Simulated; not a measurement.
N$_{2}$O, triplet (typed; the unrestricted solution is spin-contaminated), at a GFN2-xTB geometry (a higher spin typed on purpose: for a closed-shell molecule this is an excited state).

Input for the program:
Input:
```yaml
crystal:
  periodic: [false, false, false]
  atoms:
    - {symbol: N, position_ang: [-1.11207951, 0.18770142, -0.08796653]}
    - {symbol: N, position_ang: [-0.06669695, -0.37241031, 0.09662560]}
    - {symbol: O, position_ang: [1.03142941, 0.16162027, -0.00757669]}
basis:
  gaussian:
    orbitals: 6-311G__.json
magnetization: {spin_polarized: true, initial_magnetization: 2}
correlation: {method: mp2, electrons: outside_noble_gas}
accuracy: high
```
The basis file holds 6-311G** in the JSON format of the Basis Set Exchange.

Problem. Estimate the number of basis functions that MP2/6-311G** in the program returns for this input.

Solution. 54

Problem. What is the computed SCF-reference <S^2> (MP2/6-311G**)?

Solution. 2.174

Problem. What total energy does MP2/6-311G** give?

Solution. -184.1156 Eh

Problem. Estimate the MP2 correlation energy that MP2/6-311G** returns for this input.

Solution. -0.4511 Eh
